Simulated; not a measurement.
Vertical ionisation energy (eV) of eight silicon and germanium compounds: PBE beside PBE0, computed with an electronic-structure code for isolated molecules in the bases named; differences from unrounded values. The eight are the first of their class met in an unordered collection, after screening for sound electronic states; none was chosen by its value. Functionals give these values as differences of separate SCF runs (ΔSCF), EOM-CCSD as a root; each molecule has one DFT geometry for both levels.

| molecule | basis | PBE0 | PBE | difference |
|---|---|---|---|---|
| Si(H)(F)(Br)(vinyl) (C₂H₄BrFSi), SMILES C([SiH](Br)F)=C | def2-SVPD | 10.38 | 10.07 | -0.31 |
| CF₃NOSi, SMILES O=C=N[Si](F)(F)F | def2-SVPD | 12.51 | 12.15 | -0.36 |
| CH7ClOSi3, SMILES [SiH2]1[C@H]([SiH2][Si@H]1Cl)O | def2-SVPD | 9.05 | 8.77 | -0.28 |
| C2H8O2Si, SMILES CO[Si@@H](C)O | def2-TZVPD | 10.16 | 9.71 | -0.46 |
| C3H9NOSi, SMILES C/C=C/[Si@@H](N)O | def2-SVPD | 9.31 | 8.89 | -0.42 |
| Si(Cl)2(F)(SH) (Cl2FHSSi), SMILES F[Si](S)(Cl)Cl | def2-SVPD | 10.67 | 10.33 | -0.34 |
| C3H12N2Si, SMILES N[SiH](N)C(C)C | def2-SVPD | 8.82 | 8.39 | -0.43 |
| C2H9NSi, SMILES [SiH](C)(N)C | def2-SVPD | 9.21 | 8.95 | -0.25 |

PBE lies below PBE0 in 8 and above it in 0 of the eight; the mean signed difference is -0.36 and the largest -0.46 eV.
